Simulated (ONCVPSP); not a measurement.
## LDA (Perdew-Zunger) ONCV dataset for Bi (Z = 83), fully relativistic all-electron reference.

* Element: bismuth (Bi)
* Generator: ONCVPSP 4.0.1
* Type: optimised norm-conserving Vanderbilt (ONCV)
* Functional: LDA (Perdew-Zunger)
* Relativity: fully relativistic
* Frozen core: [Xe] 4f14
* Valence charge: 15
* Reference configuration: 5d10 6s2 6p3
* Partial waves: 6s: rc 0.90 bohr, ncon 5, nbas 10, qcut 6.6 1/bohr, 2 projectors, debl 0.9 Ha; 6p: rc 2.45 bohr, ncon 4, nbas 8, qcut 3.5 1/bohr, 2 projectors, debl 2 Ha; 5d: rc 1.35 bohr, ncon 4, nbas 8, qcut 6.3 1/bohr, 1 projector
* Local potential: polynomial inside 0.80 bohr (lpopt 5, dvloc0 6 Ha)
* Core correction: none

Open shells are filled in proportion to 2j + 1.

All-electron outer shells of the reference configuration (LDA (Perdew-Zunger), scalar-relativistic, ld1.x):

```tsv
shell	level (eV)	outermost node (bohr)	outermost maximum (bohr)
4f	-152.95	–	0.34
5p	-95.96	0.48	0.86
5d	-27.18	0.51	1.03
6s	-14.76	0.98	1.86
6p	-4.77	1.14	2.44
```

(1) Does the generator finish with these settings?

Results:

(1) No. ONCVPSP 4.0.1 stopped with "oncvpsp_r: lschvkbb convergence ERROR, n= 1 l= 0": the bound-state solver with the separable projectors failed. The 6s radius of 0.90 bohr lies inside the outermost node of the all-electron wave at 0.98 bohr.

The ONCVPSP run behind this lasted 2.2 s of wall time on one thread (processor not recorded).
